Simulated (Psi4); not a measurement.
F2, singlet, at a GFN2-xTB geometry.

Input for Psi4:
```
memory 2 GB

molecule mol {
0 1
  F    -0.000000   -0.000000   -0.701582
  F     0.000000    0.000000    0.701582
}

set basis 6-31g*
set reference rks

energy('tpss')
print_variables()
```

### Question
What does this run give for the total energy, nuclear repulsion energy, dipole moment, number of basis functions?

### Answer

```
Item                             Result
-------------------------  ------------
total energy               -199.5198 Eh
nuclear repulsion energy     30.5476 Eh
dipole moment                    0.00 D
number of basis functions            30
```
